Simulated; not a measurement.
A nudged elastic band was laid between two geometries of CH3BrN2 (7 atoms, charge 0, multiplicity 1).

Computed with an electronic-structure code, RKS PBE0-D4/def2-SVP.

| Item | Value |
| --- | --- |
| movable images | 3 |
| climbing image | yes |
| spring | 5.0 eV/Å² |
| optimiser | quadratic models (default) |
| start path | IDPP |
| force threshold | 0.05 eV/Å |
| iteration limit | 60 |
| end points | relaxed |

Initial state:

```xyz
7
Properties=species:S:1:pos:R:3
N -1.096 0.931 -0.442
C -0.386 -0.091 -0.268
N 0.840 -0.249 0.304
Br -1.038 -1.773 -0.937
H -0.661 1.771 -0.054
H 1.225 0.521 0.837
H 1.178 -1.177 0.513
```

Final state:

```xyz
7
Properties=species:S:1:pos:R:3
N -1.018 0.955 -0.562
C -0.377 -0.089 -0.282
N 0.682 -0.299 0.548
Br -0.945 -1.743 -1.081
H -0.640 1.777 -0.085
H 1.179 -1.177 0.510
H 1.179 0.507 0.907
```

Q: What changes between the two ends?

A: No bond is made or broken. The dihedral N1–C2–N3–H7 goes from 168 to -12°. The two ends are copies of one structure, up to a mirror image or an exchange of like atoms.

Q: What energy profile does the band end with?

A: The forces met the threshold. The highest image is number 2 of 0 to 4, 0.31 eV above the ends, which have the same energy within 2 meV. Another band between the same ends (7 images) ends at a top of the same energy, where a vibrational analysis finds 1 clearly imaginary mode. So few images can step over the top or miss a turn of the path.

```tsv
image	path coordinate (Å)	energy (eV)	dihedral N1–C2–N3–H7 (°)
0	0.00	0.00	168
1	0.90	0.17	164
2	1.81	0.31	122
3	2.71	0.17	66
4	3.61	0.00	-12
```

Q: What is the geometry of the highest image?

A: 
```xyz
7
Properties=species:S:1:pos:R:3
N -1.378 0.689 -0.131
C -0.352 -0.012 -0.269
N 0.793 -0.023 0.543
Br -0.312 -1.233 -1.777
H -1.256 1.280 0.699
H 1.617 0.195 -0.018
H 0.949 -0.964 0.907
```

Time of the run: 2.9 min on 1 thread of Intel(R) Xeon(R) Processor @ 2.70GHz, on a shared host, peak memory 0.2 GiB.
